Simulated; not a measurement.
Two members of one family (Series CuX(PH3)), computed with an electronic-structure code in the gas phase. The two geometries come from different levels. Binding counts from free atoms in the multiplicity of their measured ground term, without zero-point energy. Names give formal oxidation states. A dash marks a value that wasn't run or was left out as unsound. The structures are stationary points that may keep the symmetry of their start.

First: Cu(PH3)(SMe) (singlet, charge 0, PBE0-D4/def2-SVP geometry).

```xyz
10

Cu   -0.190    0.006   -0.781
P     1.721    0.288   -1.819
H     2.512    1.437   -1.556
H     1.722    0.376   -3.235
H     2.751   -0.681   -1.687
S    -2.100   -0.275    0.165
C    -1.656   -0.284    1.938
H    -0.967   -1.104    2.195
H    -2.582   -0.432    2.515
H    -1.210    0.668    2.264
```

| level | HOMO (eV) | LUMO (eV) | gap (eV) | vertical IE (eV) | binding per atom (eV) |
| --- | --- | --- | --- | --- | --- |
| PBE-D4/def2-TZVP | -4.30 | -1.71 | 2.59 | 7.29 | 3.16 |
| r2SCAN-D4/def2-TZVP | -4.46 | -1.51 | 2.96 | 7.25 | 3.14 |
| PBE0-D4/def2-SVP | -4.95 | -0.40 | 4.55 | – | 3.11 |
| LC-ωPBE/def2-TZVP | -7.86 | 1.29 | 9.15 | – | 3.08 |
| ωB97M-V/def2-TZVP | -7.41 | 0.93 | 8.35 | – | 3.13 |

Metal–donor distances: 1 × P 2.19 Å, 1 × S 2.15 Å.

Second: Cu(PH3)(SeMe) (singlet, charge 0, r2SCAN-D4/def2-SVP geometry).

```xyz
10

Cu    0.535    0.080    0.676
P     1.172    2.144    0.633
H     1.807    2.686   -0.521
H     2.135    2.576    1.586
H     0.242    3.204    0.825
Se   -0.073   -2.079    0.789
C    -1.281   -2.129   -0.778
H    -2.124   -1.437   -0.654
H    -1.673   -3.153   -0.851
H    -0.741   -1.893   -1.705
```

**Question.** Estimate how these quantities change from the first to the second (second minus first).

**Answer.** 
```tsv
level	Δ HOMO (eV)	Δ LUMO (eV)	Δ gap (eV)	Δ vertical IE (eV)	Δ binding per atom (eV)
PBE-D4/def2-TZVP	0.01	-0.05	-0.07	-0.11	-0.06
r2SCAN-D4/def2-TZVP	0.01	-0.06	-0.07	-0.08	-0.05
PBE0-D4/def2-SVP	0.05	-0.07	-0.12	–	-0.05
LC-ωPBE/def2-TZVP	0.17	-0.08	-0.25	–	-0.06
ωB97M-V/def2-TZVP	0.13	-0.07	-0.20	–	-0.07
```

Metal–donor distances: 1 × P 2.16 Å, 1 × Se 2.24 Å.

Run times: 20 timed runs behind this (inputs of 10 atoms) needed 1.3 to 18 s of wall time each (median 3.7 s), on 4 threads of Arm Neoverse V2 or Intel Xeon Platinum 8259CL. Among them: PBE0-D4/def2-SVP single point (2 runs), 1.3 to 2.1 s each; LC-wPBE/def2-TZVP single point (2 runs), 2.1 to 2.9 s each; PBE0-D4/def2-TZVP single point (2 runs), 2.5 to 5.5 s each; PBE0-D4/def2-SVP relaxation, 7 s; wB97M-V/def2-TZVP single point (2 runs), 8 to 9.5 s each; r2SCAN-D4/def2-SVP relaxation, 12 s. The times give a sense of scale, and aren't a controlled comparison. The hosts were shared with other jobs. The program was a development build.
